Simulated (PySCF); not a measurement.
H8Si3, charge +2, singlet, at a GFN2-xTB geometry of the parent state (a state made from the parent by changing its charge); SVWN5/6-31G* in PySCF.

PySCF was given this input:
```python
from pyscf import gto, scf, dft

mol = gto.M(
    atom='''
Si    1.73006259    0.88617971   -0.01821925
Si    0.21430832   -1.03910606   -0.11847187
Si   -1.93611862    0.11291389    0.13212917
H     3.05494759    0.29289400   -0.13804698
H     1.35438441    1.72882927   -1.14918317
H     1.47531091    1.50967649    1.27664176
H     0.46584425   -2.03082472    0.92986925
H     0.32388443   -1.79829328   -1.36643948
H    -2.00324331    1.05008294   -0.98479523
H    -1.86962290    0.76938187    1.43401237
H    -2.91703742   -0.96157215    0.06180881
''',
    basis='6-31g*',
    charge=2,
    verbose=3,
)

mf = dft.RKS(mol)
mf.xc = 'lda,vwn'
mf.kernel()
mf.analyze()
```

Task: What does PySCF print? Leave out banner, timings and long lists.

Result: 
```
converged SCF energy = -868.738764487421
**** MO energy ****
MO #1   energy= -65.5561278389107  occ= 2
MO #2   energy= -65.5141290737691  occ= 2
MO #3   energy= -65.5141167241692  occ= 2
MO #4   energy= -5.47479748974166  occ= 2
MO #5   energy= -5.43720929014879  occ= 2
MO #6   energy= -5.43716414678774  occ= 2
MO #7   energy= -3.92367288756607  occ= 2
MO #8   energy= -3.91149544257232  occ= 2
MO #9   energy= -3.91005867503735  occ= 2
MO #10  energy= -3.88383158611562  occ= 2
MO #11  energy= -3.88382002531578  occ= 2
MO #12  energy= -3.87437487220409  occ= 2
MO #13  energy= -3.87437178781833  occ= 2
MO #14  energy= -3.873282197378    occ= 2
MO #15  energy= -3.87327306221115  occ= 2
MO #16  energy= -0.947201008648746 occ= 2
MO #17  energy= -0.891263116497773 occ= 2
MO #18  energy= -0.846915571729523 occ= 2
MO #19  energy= -0.727947455349194 occ= 2
MO #20  energy= -0.722036946658874 occ= 2
MO #21  energy= -0.708417899820652 occ= 2
MO #22  energy= -0.692660457301561 occ= 2
MO #23  energy= -0.685783377688469 occ= 2
MO #24  energy= -0.68480562437779  occ= 2
MO #25  energy= -0.667405459629917 occ= 0
MO #26  energy= -0.413758959899069 occ= 0
MO #27  energy= -0.41090233694438  occ= 0
MO #28  energy= -0.398929732162953 occ= 0
MO #29  energy= -0.386104364326577 occ= 0
MO #30  energy= -0.346380791705949 occ= 0
MO #31  energy= -0.316192646239637 occ= 0
MO #32  energy= -0.309063377639365 occ= 0
 ** Mulliken atomic charges  **
charge of    0Si =      0.44291
charge of    1Si =      0.44897
charge of    2Si =      0.44291
charge of    3H =      0.12831
charge of    4H =      0.06373
charge of    5H =      0.06253
charge of    6H =      0.07804
charge of    7H =      0.07804
charge of    8H =      0.06253
charge of    9H =      0.06373
charge of   10H =      0.12831

WARN: System has nonzero charge 2; the dipole moment is origin-dependent.
Location of origin: [0. 0. 0.]

Dipole moment(X, Y, Z, Debye):  0.06820, -0.33075, -0.03770
```
